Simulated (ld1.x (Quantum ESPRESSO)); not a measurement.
W: PAW pseudisation with PW91, scalar-relativistic reference atom.

ld1.x (Quantum ESPRESSO) 7.5 was run on this input:

```
&input
   title='W', zed=74., rel=1, dft='PW91', iswitch=3,
   config='[Xe] 4f14 5d4 6s2 6p0',
   nld=3, rlderiv=3.40, eminld=-2.0, emaxld=5.0, deld=0.02
 /
 &inputp
   pseudotype=3, lpaw=.true., tm=.true., lloc=-1, rcloc=2.90,
   nlcc=.true., rcore=2.20,
   which_augfun='BESSEL', rmatch_augfun=1.95,
   file_pseudopw='W.UPF', file_wfcaegen='ae.wfc', file_wfcncgen='nc.wfc', file_beta='beta', file_chi='chi', file_wfcusgen='us.wfc'
 /
6
6S  1  0   2.00   0.00  2.50  2.90  0.0
6S  1  0   0.00  -0.10  2.50  2.90  0.0
6P  2  1   0.00   0.00  2.30  3.15  0.0
6P  2  1   0.00   2.60  2.30  3.15  0.0
5D  3  2   4.00   0.00  2.05  2.60  0.0
5D  3  2   0.00   1.25  2.05  2.60  0.0
 &test
   configts(1)='5d4 6s2 6p0'
 /
```

Command:

```bash
ld1.x < W.in > W.out
```

Resulting log (shortened: banner, matrices, multipoles, cross overlaps and the repeated all-electron block are left out):

```
Program LD1 v.7.5
     --------------------------- All-electron run ----------------------------

     W
     scalar relativistic calculation

     atomic number is 74.00
     dft =PW91   lsd =0 sic =0 latt =0  beta=0.20 tr2=1.0E-14
     Exchange-correlation= PW91
                           (   1   4   2   2   0   0   0)
     mesh =1273 r(mesh) =  99.08072 a.u. xmin = -7.00 dx = 0.01250
     1 Ry =  13.60569312 eV, c = 137.03599908

     n l     nl                  e(Ry)          e(Ha)          e(eV)
     1 0     1S 1( 2.00)     -5108.4660     -2554.2330    -69504.2213
     2 0     2S 1( 2.00)      -881.7098      -440.8549    -11996.2729
     2 1     2P 1( 6.00)      -771.0507      -385.5254    -10490.6797
     3 0     3S 1( 2.00)      -203.0613      -101.5307     -2762.7899
     3 1     3P 1( 6.00)      -170.2974       -85.1487     -2317.0147
     4 0     4S 1( 2.00)       -41.8879       -20.9440      -569.9142
     4 1     4P 1( 6.00)       -31.1422       -15.5711      -423.7115
     3 2     3D 1(10.00)      -132.6279       -66.3139     -1804.4940
     5 0     5S 1( 2.00)        -5.8169        -2.9085       -79.1430
     5 1     5P 1( 6.00)        -3.1793        -1.5897       -43.2566
     4 2     4D 1(10.00)       -17.5279        -8.7639      -238.4789
     4 3     4F 1(14.00)        -2.4455        -1.2228       -33.2729
     5 2     5D 1( 4.00)        -0.3333        -0.1667        -4.5354
     6 0     6S 1( 2.00)        -0.4239        -0.2120        -5.7675
     6 1     6P 1( 0.00)        -0.1038        -0.0519        -1.4126

     final scf error:  2.2E-15 reached in  26 iterations

     Etot =  -32288.300122 Ry,  -16144.150061 Ha, -439304.702923 eV

     Ekin =   35583.945059 Ry,   17791.972530 Ha,  484144.236580 eV
     Encl =  -79837.248792 Ry,  -39918.624396 Ha,-1086241.106841 eV
     Eh   =   12613.654214 Ry,    6306.827107 Ha,  171617.508399 eV
     Exc  =    -648.650604 Ry,    -324.325302 Ha,   -8825.341061 eV

     normalization and overlap integrals

     s(1S/1S) =  1.000000  <r> =   0.0183  <r2> =    0.0005  r(max) =   0.0115
     s(2S/2S) =  1.000000  <r> =   0.0776  <r2> =    0.0071  r(max) =   0.0653
     s(2P/2P) =  1.000000  <r> =   0.0694  <r2> =    0.0059  r(max) =   0.0541
     s(3S/3S) =  1.000000  <r> =   0.2010  <r2> =    0.0462  r(max) =   0.1842
     s(3P/3P) =  1.000000  <r> =   0.2013  <r2> =    0.0470  r(max) =   0.1842
     s(4S/4S) =  1.000000  <r> =   0.4495  <r2> =    0.2281  r(max) =   0.4204
     s(4P/4P) =  1.000000  <r> =   0.4780  <r2> =    0.2599  r(max) =   0.4419
     s(3D/3D) =  1.000000  <r> =   0.1824  <r2> =    0.0390  r(max) =   0.1490
     s(5S/5S) =  1.000000  <r> =   1.0667  <r2> =    1.2790  r(max) =   0.9593
     s(5P/5P) =  1.000000  <r> =   1.2493  <r2> =    1.7715  r(max) =   1.0870
     s(4D/4D) =  1.000000  <r> =   0.5113  <r2> =    0.3030  r(max) =   0.4531
     s(4F/4F) =  1.000000  <r> =   0.6077  <r2> =    0.4643  r(max) =   0.4310
     s(5D/5D) =  1.000000  <r> =   2.0731  <r2> =    5.2753  r(max) =   1.4858
     s(6S/6S) =  1.000000  <r> =   3.1714  <r2> =   11.5102  r(max) =   2.6404
     s(6P/6P) =  1.000000  <r> =   4.8601  <r2> =   27.7013  r(max) =   3.7469

     ------------------------ End of All-electron run ------------------------

     --------------------- Generating PAW atomic setup --------------------

      Generating local potential from pseudized AE potential:
      Matching radius rcloc =   2.9000

      Local pseudo, rcloc= 2.918 Estimated cut-off energy=     2.89 Ry

      Computing core charge for nlcc:

       r > 2.22 : true rho core
       r < 2.22 : rho core = a sin(br)/r    a=   0.90  b=   1.26

      Integrated core pseudo-charge :   1.90
      Wfc-us  6S rcutus= 2.918  Estimated cut-off energy=     5.40 Ry
      Wfc-us  6S rcutus= 2.918  Estimated cut-off energy=     5.98 Ry
      Wfc-us  6P rcutus= 3.145  Estimated cut-off energy=     7.31 Ry
      Wfc-us  6P rcutus= 3.145  Estimated cut-off energy=    13.90 Ry
      Wfc-us  5D rcutus= 2.575  Estimated cut-off energy=    17.55 Ry
      Wfc-us  5D rcutus= 2.575  Estimated cut-off energy=    31.62 Ry

     Required augmentation: BESSEL   radius:    1.950000
     Suggested rho cutoff for augmentation:  25.95 Ry

     Estimated PAW energy = -657.630007 Ryd

     ------------------- End of pseudopotential generation -------------------

     Computing logarithmic derivative in   3.41168
     Computing logarithmic derivative in   3.41168
     Computing the partial wave expansion
     R is outside the sphere for l=    0 j= 0.00
     R is outside the sphere for l=    0 j= 0.00
     R is outside the sphere for l=    1 j= 0.00
     R is outside the sphere for l=    1 j= 0.00
     R is outside the sphere for l=    2 j= 0.00
     R is outside the sphere for l=    2 j= 0.00

     ---------------------- Testing the pseudopotential ----------------------

     W
     scalar relativistic calculation

     atomic number is 74.00   valence charge is  6.00
     dft = SLA  PW   GGX  GGC   lsd =0 sic =0 latt =0  beta=0.20 tr2=1.0E-14
     mesh =1273 r(mesh) =  99.08072 xmin = -7.00 dx = 0.01250

     n l     nl             e AE (Ry)        e PS (Ry)    De AE-PS (Ry)
     3 2     5D   1( 4.00)       -0.33334       -0.33334       -0.00000
     1 0     6S   1( 2.00)       -0.42390       -0.42391        0.00000
     2 1     6P   1( 0.00)       -0.10383       -0.10383        0.00000

     eps = 9.7E-15  iter =109

     Etot =  -32288.300122 Ry,  -16144.150061 Ha, -439304.702923 eV
     Etotps =  -657.630008 Ry,    -328.815004 Ha,   -8947.512071 eV

     Ekin =      44.193031 Ry,      22.096515 Ha,     601.276813 eV
     Encl =     -66.675592 Ry,     -33.337796 Ha,    -907.167643 eV
     Ehrt =      13.503158 Ry,       6.751579 Ha,     183.719829 eV
     Ecxc =    -648.650605 Ry,    -324.325302 Ha,   -8825.341070 eV
     (Ecc =      -1.144469 Ry,      -0.572234 Ha,     -15.571290 eV)

     ---------------------- End of pseudopotential test ----------------------
```

Generation and configuration tests took about 6.2 s on one core of a shared server CPU.

Transferability test of the new file with ld1.x, input:

```
&input
   title='W', zed=74., rel=1, dft='PW91', iswitch=2,
   config='[Xe] 4f14 5d4 6s2 6p0'
 /
 &test
   file_pseudo='W.UPF', nconf=8,
   configts(1)='5d4 6s2 6p0',
   configts(2)='5d4 6s1 6p0',
   configts(3)='5d4 6s0 6p0',
   configts(4)='5d3 6s0 6p0',
   configts(5)='5d2 6s0 6p0',
   configts(6)='5d3 6s2 6p0',
   configts(7)='5d4.5 6s1.5 6p0',
   configts(8)='5d4 6s1 6p1'
 /
```

```bash
ld1.x < W.test.in > W.test.out
```

Pseudopotential blocks of its output, shortened (energy terms left out; the distinct warnings before each block abridged to one line each):

```
     Warning: convergence not achieved
     ---------------------- Testing the pseudopotential ----------------------

     n l     nl             e AE (Ry)        e PS (Ry)    De AE-PS (Ry)
     3 2     5D   1( 4.00)       -0.33334       -0.33334       -0.00000
     1 0     6S   1( 2.00)       -0.42390       -0.42391        0.00000
     2 1     6P   1( 0.00)       -0.10383       -0.10383        0.00000

     eps = 5.6E-13  iter =201

     Etot =  -32288.300122 Ry,  -16144.150061 Ha, -439304.702924 eV
     Etotps =  -657.630008 Ry,    -328.815004 Ha,   -8947.512071 eV

     ---------------------- End of pseudopotential test ----------------------

          ---------------------- Testing the pseudopotential ----------------------

     n l     nl             e AE (Ry)        e PS (Ry)    De AE-PS (Ry)
     3 2     5D   1( 4.00)       -0.86712       -0.86729        0.00017
     1 0     6S   1( 1.00)       -0.90045       -0.90071        0.00025
     2 1     6P   1( 0.00)       -0.50502       -0.50519        0.00017

     eps = 9.8E-15  iter = 17

     Etot =  -32287.642557 Ry,  -16143.821278 Ha, -439295.756291 eV
     Etotps =  -656.972103 Ry,    -328.486052 Ha,   -8938.560830 eV
     dEtot_ae =       0.657565 Ry
     dEtot_ps =       0.657904 Ry,   Delta E=      -0.000339 Ry

     ---------------------- End of pseudopotential test ----------------------

          ---------------------- Testing the pseudopotential ----------------------

     n l     nl             e AE (Ry)        e PS (Ry)    De AE-PS (Ry)
     3 2     5D   1( 4.00)       -1.46666       -1.46897        0.00231
     1 0     6S   1( 0.00)       -1.42223       -1.42356        0.00133
     2 1     6P   1( 0.00)       -0.96160       -0.96262        0.00102

     eps = 6.6E-15  iter = 13

     Etot =  -32286.485154 Ry,  -16143.242577 Ha, -439280.009028 eV
     Etotps =  -655.813648 Ry,    -327.906824 Ha,   -8922.799240 eV
     dEtot_ae =       1.814968 Ry
     dEtot_ps =       1.816360 Ry,   Delta E=      -0.001392 Ry

     ---------------------- End of pseudopotential test ----------------------

          ---------------------- Testing the pseudopotential ----------------------

     n l     nl             e AE (Ry)        e PS (Ry)    De AE-PS (Ry)
     3 2     5D   1( 3.00)       -2.29225       -2.31704        0.02479  !
     1 0     6S   1( 0.00)       -2.08759       -2.09842        0.01083  !
     2 1     6P   1( 0.00)       -1.53927       -1.54831        0.00904  !

     eps = 4.6E-15  iter = 13

     Etot =  -32284.613983 Ry,  -16142.306991 Ha, -439254.550447 eV
     Etotps =  -653.930182 Ry,    -326.965091 Ha,   -8897.173385 eV
     dEtot_ae =       3.686139 Ry
     dEtot_ps =       3.699825 Ry,   Delta E=      -0.013686 Ry

     ---------------------- End of pseudopotential test ----------------------

          Warning: n=3, l=2 expected 0 nodes, found 1
     ---------------------- Testing the pseudopotential ----------------------

     n l     nl             e AE (Ry)        e PS (Ry)    De AE-PS (Ry)
     3 2     5D   1( 2.00)       -3.20413       -3.27045        0.06632  !
     1 0     6S   1( 0.00)       -2.81795       -2.85327        0.03533  !
     2 1     6P   1( 0.00)       -2.18529       -2.21464        0.02934  !

     eps = 7.6E-15  iter = 12

     Etot =  -32281.872853 Ry,  -16140.936426 Ha, -439217.255470 eV
     Etotps =  -651.144485 Ry,    -325.572242 Ha,   -8859.272038 eV
     dEtot_ae =       6.427269 Ry
     dEtot_ps =       6.485523 Ry,   Delta E=      -0.058253 Ry

     ---------------------- End of pseudopotential test ----------------------

          Warning: convergence not achieved
     ---------------------- Testing the pseudopotential ----------------------

     n l     nl             e AE (Ry)        e PS (Ry)    De AE-PS (Ry)
     3 2     5D   1( 3.00)       -0.99703       -1.00398        0.00694  !
     1 0     6S   1( 2.00)       -0.97060       -0.97219        0.00159
     2 1     6P   1( 0.00)       -0.54765       -0.54816        0.00050

     eps = 5.5E-12  iter =201

     Etot =  -32287.646438 Ry,  -16143.823219 Ha, -439295.809106 eV
     Etotps =  -656.973590 Ry,    -328.486795 Ha,   -8938.581060 eV
     dEtot_ae =       0.653684 Ry
     dEtot_ps =       0.656417 Ry,   Delta E=      -0.002734 Ry

     ---------------------- End of pseudopotential test ----------------------

          ---------------------- Testing the pseudopotential ----------------------

     n l     nl             e AE (Ry)        e PS (Ry)    De AE-PS (Ry)
     3 2     5D   1( 4.50)       -0.28801       -0.28682       -0.00119
     1 0     6S   1( 1.50)       -0.40195       -0.40234        0.00039
     2 1     6P   1( 0.00)       -0.09508       -0.09547        0.00040

     eps = 6.3E-15  iter = 69

     Etot =  -32288.249033 Ry,  -16144.124517 Ha, -439304.007823 eV
     Etotps =  -657.578356 Ry,    -328.789178 Ha,   -8946.809311 eV
     dEtot_ae =       0.051089 Ry
     dEtot_ps =       0.051652 Ry,   Delta E=      -0.000563 Ry

     ---------------------- End of pseudopotential test ----------------------

          Warning: convergence not achieved
     ---------------------- Testing the pseudopotential ----------------------

     n l     nl             e AE (Ry)        e PS (Ry)    De AE-PS (Ry)
     3 2     5D   1( 4.00)       -0.43754       -0.43794        0.00039
     1 0     6S   1( 1.00)       -0.50111       -0.50119        0.00008
     2 1     6P   1( 1.00)       -0.15745       -0.15741       -0.00004

     eps = 5.3E-13  iter =201

     Etot =  -32287.967988 Ry,  -16143.983994 Ha, -439300.184016 eV
     Etotps =  -657.297724 Ry,    -328.648862 Ha,   -8942.991126 eV
     dEtot_ae =       0.332134 Ry
     dEtot_ps =       0.332283 Ry,   Delta E=      -0.000150 Ry

     ---------------------- End of pseudopotential test ----------------------
```
